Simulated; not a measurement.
Q: Isoelectronic series with 78 electrons, each ion in its NIST ground configuration. Calculated with a radial shooting solver on a logarithmic mesh with Libxc functionals: Dirac Kohn-Sham, PBE, spin-unpolarised, spherical densities, point nucleus. Total energies (hartree) and mean radii <r> (bohr) (* marks an orbital that is empty in some or all of the ions):

ion     configuration  E (hartree)  5f7/2*  5f5/2*  6s1/2*   5d5/2   5d3/2
Cm18+  [Xe] 4f14 5d10  -31270.7262  0.8841  0.8748   1.120  0.7623  0.7422
Cf20+  [Xe] 4f14 5d10  -32983.5568  0.8244  0.8156   1.058  0.7252  0.7057
No24+  [Xe] 4f14 5d10  -36609.2498  0.7299  0.7217  0.9519  0.6619  0.6433
Rf26+  [Xe] 4f14 5d10  -38528.6949  0.6916  0.6836  0.9063  0.6346  0.6164
Sg28+  [Xe] 4f14 5d10  -40524.4032  0.6577  0.6499  0.8645  0.6096  0.5917
Hs30+  [Xe] 4f14 5d10  -42601.0398  0.6274  0.6197  0.8261  0.5867  0.5690
Ds32+  [Xe] 4f14 5d10  -44764.0594  0.6001  0.5925  0.7904  0.5656  0.5480

Estimate the row of Fm22+ ([Xe] 4f14 5d10).

A: E (hartree) -34762.0395; 5f7/2* 0.7737; 5f5/2* 0.7652; 6s1/2* 1.002; 5d5/2 0.6919; 5d3/2 0.6729.

Time and hardware: 8 timed runs behind this needed 0.15 to 0.17 s of wall time each (median 0.16 s), on one thread (processor not recorded).
